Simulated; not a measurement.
Zr3+, configuration [Kr] 4d1.

All-electron calculation, scalar-relativistic Kohn-Sham, PBEsol, spin-polarised, spherical densities, point nucleus; open shells are filled with parallel spins first (spin-orbit coupling, left out, can overturn this in heavy ions). Program: a radial shooting solver on a logarithmic mesh with Libxc functionals.

Energy parts (hartree):
| part | energy |
|---|---|
| total | -3594.92343 |
| kinetic | 3696.17219 |
| electron-nucleus | -8621.03563 |
| Hartree | 1441.05416 |
| exchange-correlation | -111.11414 |

Orbitals (lengths in bohr, moments of r in powers of bohr):
orbital  occ.  eigenvalue (hartree)      <r^4>
1s up       1             -655.6517  8.885e-06
1s down     1             -655.6520  8.885e-06
2s up       1             -91.73658   0.001677
2s down     1             -91.73285   0.001677
2p up       3             -81.93444   0.001203
2p down     3             -81.93169   0.001203
3s up       1             -15.87543    0.09075
3s down     1             -15.87326    0.09072
3p up       3             -12.68321     0.1021
3p down     3             -12.68081     0.1021
3d up       5              -7.44084     0.1216
3d down     5              -7.43721     0.1214
4s up       1              -3.00634      4.049
4s down     1              -2.98219      4.002
4p up       3              -2.18643      6.605
4p down     3              -2.15838      6.525
4d up       1              -1.05017      26.14
4d down     0              -1.01632      26.19

The highest occupied level is 4d up at -28.576 eV. For comparison, the ionisation energy in NIST's Atomic Spectra Database is 34.418 eV (measured). In exact Kohn-Sham theory the highest level is minus the ionisation energy, but local and semilocal functionals leave it too shallow, through self-interaction and a potential that decays too fast; potentials with the right tail come closer.

The calculation behind this took 0.25 s of wall time on one thread (processor not recorded).
